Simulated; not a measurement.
Calculated with an electronic-structure code (gas phase, PBE0-D4/def2-TZVP geometries, no zero-point term in ΔE). CCSD(T)/CBS is the MP2 limit (def2-TZVPP, def2-QZVPP) plus CCSD(T) − MP2 in def2-TZVPP, frozen cores. Each species was taken in one conformer, which may not be the lowest.

`C=C[SiH](O)O[SiH2]O` + `OC(O)F` → `O[SiH2]OC(O)F` + `C=C[SiH](O)O`  (ligand exchange at the Si–O bond)

| species | SCS-MP2/def2-TZVPP energy (Eh) |
| --- | --- |
| `C=C[SiH](O)O[SiH2]O` | -884.47472 |
| `OC(O)F` | -289.79008 |
| `O[SiH2]OC(O)F` | -655.24914 |
| `C=C[SiH](O)O` | -519.00979 |

Question: Work out ΔE.

Answer: ΔE = (-655.24914) + (-519.00979) − (-884.47472) − (-289.79008) = 0.00587 Eh = +15.4 kJ/mol. CCSD(T)/CBS gives +15.8 kJ/mol.

Largest T1 diagnostic among the species: 0.012.

The D4 term adds +5.4 kJ/mol with B3LYP and +3.4 kJ/mol with PBE0; it sums over pairs of atoms, weighted by their polarisabilities, and B3LYP, whose exchange is more repulsive, gets the larger term. From PBE to PBE0 (25 % exact exchange), in def2-TZVPP and without D4, ΔE moves by +3.5 kJ/mol.

B3LYP here is the variant with VWN-RPA as its local correlation; programs differ in this.

Wall times of runs on species here: PBE0-D4/def2-TZVP vibrational analysis (2 runs), 60 s to 2.1 min each. They ran on 2 to 4 threads of Arm Neoverse V1 or Arm Neoverse V2. Shared hosts; development build.
